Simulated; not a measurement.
Nudged elastic band run: C19O

Input file:

```yaml
crystal:
  lattice:
    - [7.398, 0.0, 0.0]
    - [-3.699, 6.406856, 0.0]
    - [0.0, 0.0, 12.0]
  atoms:
    - { symbol: C, position: [-0.0009856, -0.00070671, 0.07388045] }
    - { symbol: C, position: [0.21879546, 0.10499201, 0.0831321] }
    - { symbol: C, position: [-0.00097478, 0.3346547, 0.07387926] }
    - { symbol: C, position: [0.21881051, 0.44874225, 0.08313536] }
    - { symbol: C, position: [0.00070852, 0.66782134, 0.07419617] }
    - { symbol: C, position: [0.22032321, 0.7776286, 0.07417443] }
    - { symbol: C, position: [0.33070492, 0.00037621, 0.0794033] }
    - { symbol: C, position: [0.55813975, 0.11409319, 0.07940468] }
    - { symbol: C, position: [0.32050664, 0.32772045, 0.1104298] }
    - { symbol: C, position: [0.5683446, 0.45163951, 0.11040632] }
    - { symbol: C, position: [0.33070949, 0.66526464, 0.07940667] }
    - { symbol: C, position: [0.55813523, 0.77897801, 0.07940804] }
    - { symbol: C, position: [0.66852348, 0.00172879, 0.07418253] }
    - { symbol: C, position: [0.88813721, 0.1115357, 0.07420652] }
    - { symbol: C, position: [0.67004815, 0.3306205, 0.08312178] }
    - { symbol: C, position: [0.88983198, 0.44470046, 0.07387414] }
    - { symbol: C, position: [0.67003315, 0.67435148, 0.0831249] }
    - { symbol: C, position: [0.88982118, 0.78005426, 0.07387287] }
    - { symbol: C, position: [0.44443748, 0.38956586, 0.21428879] }
    - { symbol: O, position: [0.44451371, 0.38909545, 0.31413799] }
basis:
  ecutwfc: 420.0
kpoints:
  mp_grid: { grid: [2, 2, 1] }
hamiltonian:
  xc: pbe
  dispersion: d3bj
  pseudopotentials: { kind: paw, paw: { folder: soft_1 } }
scf:
  occupations: { method: gaussian, width: 0.02 }
  lower_state_search: "off"
neb:
  images: 3
  f_tol: 0.03
  initial_path: idpp
  max_iterations: 56
  spring: 2.0
  final_atoms:
    - { symbol: C, position: [0.00336648, 0.00768481, 0.0831249] }
    - { symbol: C, position: [0.22315451, 0.11338759, 0.07387287] }
    - { symbol: C, position: [0.00185681, 0.33506212, 0.07418253] }
    - { symbol: C, position: [0.22147054, 0.44486903, 0.07420652] }
    - { symbol: C, position: [0.00338148, 0.66395383, 0.08312178] }
    - { symbol: C, position: [0.22316531, 0.77803379, 0.07387414] }
    - { symbol: C, position: [0.33404185, 0.00115467, 0.07419617] }
    - { symbol: C, position: [0.55365654, 0.11096193, 0.07417443] }
    - { symbol: C, position: [0.33234773, 0.33262662, 0.07388045] }
    - { symbol: C, position: [0.55212879, 0.43832534, 0.0831321] }
    - { symbol: C, position: [0.33235855, 0.66798803, 0.07387926] }
    - { symbol: C, position: [0.55214384, 0.78207558, 0.08313536] }
    - { symbol: C, position: [0.66404282, -0.00140203, 0.07940667] }
    - { symbol: C, position: [0.89146856, 0.11231134, 0.07940804] }
    - { symbol: C, position: [0.66403825, 0.33370954, 0.0794033] }
    - { symbol: C, position: [0.89147308, 0.44742652, 0.07940468] }
    - { symbol: C, position: [0.65383997, 0.66105378, 0.1104298] }
    - { symbol: C, position: [0.90167793, 0.78497284, 0.11040632] }
    - { symbol: C, position: [0.77777081, 0.72289919, 0.21428879] }
    - { symbol: O, position: [0.77784704, 0.72242878, 0.31413799] }
  order_check: true
```

Run as:

```bash
$ dft run input.yaml --threads 1 --pin off --max-ram 3072MiB --backend cpu --events-out ev --progress --plain --runs-dir out
```

Output, in part (warnings, iteration lines):

```
NEB end point (image 0): max|allowed force component| = 1.237e-2 eV/Å (the criterion of neb.relax_end_points is 1.000e-2)
NEB end point (image 4): max|allowed force component| = 1.245e-2 eV/Å (the criterion of neb.relax_end_points is 1.000e-2)
NEB iter   1: max|band force component| = 8.585e0 eV/Å  barrier→ = 1.2994 eV  barrier← = 1.2994 eV  Δτ_max = 0.1950 Å  (61 SCF iters)
NEB iter   2: max|band force component| = 5.264e0 eV/Å  barrier→ = 0.2868 eV  barrier← = 0.2868 eV  Δτ_max = 0.2000 Å  (29 SCF iters)
NEB iter   3: max|band force component| = 2.349e0 eV/Å  barrier→ = 0.0000 eV  barrier← = 0.0000 eV  Δτ_max = 0.2000 Å  (29 SCF iters)
NEB iter   4: max|band force component| = 3.553e0 eV/Å  barrier→ = 0.0000 eV  barrier← = 0.0000 eV  Δτ_max = 0.1015 Å  (30 SCF iters)
NEB iter   5: max|band force component| = 2.288e0 eV/Å  barrier→ = 0.0000 eV  barrier← = 0.0000 eV  Δτ_max = 0.1017 Å  (28 SCF iters)
NEB iter   6: max|band force component| = 1.005e0 eV/Å  barrier→ = 0.0000 eV  barrier← = 0.0000 eV  Δτ_max = 0.2000 Å  (26 SCF iters)
NEB iter   7: max|band force component| = 1.368e0 eV/Å  barrier→ = 0.0000 eV  barrier← = 0.0000 eV  Δτ_max = 0.1019 Å  (29 SCF iters)
NEB iter   8: max|band force component| = 1.324e0 eV/Å  barrier→ = 0.0000 eV  barrier← = 0.0000 eV  Δτ_max = 0.1003 Å  (25 SCF iters)
[... lines left out ...]
NEB iter  56: max|band force component| = 9.393e-1 eV/Å  barrier→ = -2.5780 eV  barrier← = -2.5780 eV  CI = image 3  Δτ_max = 0.2000 Å  (25 SCF iters)
Error: NEB band did not converge after 56 iterations: max|band force component| = 9.39e-1 eV/Å (threshold 3.0e-2); raise `neb.max_iterations` in a new run, which can start from the last band evaluated (`neb.initial_path`, with `crystal.atoms` and `neb.final_atoms` set to its first and last images), …
```

The run ended unconverged. The band didn't meet its force threshold, so its energies are provisional: the largest band force was still 0.94 eV/Å, and over the last iterations the top stayed at 0.00 eV. Neighbouring images lie up to 2.8 Å apart, so the band is torn or far too coarse. Inner images lie below an end point, which means an intermediate or an end that isn't the lowest structure nearby. Limits of this set-up: slab without dipole correction.

Final band (atoms are numbered from 1 in the order of the input):

| image | path coordinate (Å) | energy (eV) | C9–C19 (Å) | C10–C19 (Å) | C17–C19 (Å) |
| --- | --- | --- | --- | --- | --- |
| 0 | 0.00 | 0.000 | 1.48 | 1.48 | 2.49 |
| 1 | 2.76 | -2.600 | 3.88 | 3.32 | 3.23 |
| 2 | 5.52 | -2.593 | 4.73 | 4.50 | 3.74 |
| 3 | 7.82 | -2.578 | 4.74 | 3.96 | 3.27 |
| 4 | 9.88 | 0.000 | 3.54 | 2.49 | 1.48 |

Time of the run: 25 min on 1 thread of Arm Neoverse V1, with other jobs on the host, peak memory 0.84 GiB.
